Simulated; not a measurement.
The structure below was handed to an optimiser as a first guess. [NbH4]+, start shape: tetrahedral.

```xyz
5

Nb     0.0000     0.0000     0.0000
H      0.0000     0.0000     1.9241
H      1.8140     0.0000    -0.6414
H     -0.9070     1.5710    -0.6414
H     -0.9070    -1.5710    -0.6414
```
Charge +1, spin multiplicity 1.

### Question
Where does a relaxation with Hartree-Fock/def2-TZVP with def2 ECPs, restricted take it?

### Answer
After 3 energy evaluations the energy has fallen by 108.9 kJ/mol and the intended bonds are there, in a shape that is tetrahedral. The end point (Td): minimum.

Final geometry:
Bonds (Å): Nb1–H2 1.714, Nb1–H3 1.714, Nb1–H4 1.714, Nb1–H5 1.714; angles (°): H2–Nb1–H3 109.5, H2–Nb1–H4 109.5, H2–Nb1–H5 109.5, H3–Nb1–H4 109.5, H3–Nb1–H5 109.5, H4–Nb1–H5 109.5.

Bonds are judged by distance (1.2 times the sum of covalent radii, 1.32 for bridging hydrogen, 1.5 where pieces are held stiffly; atoms across a flat four-ring of two O, N, S or halogen bridges, and doubly bridged s-block atoms, are not joined).
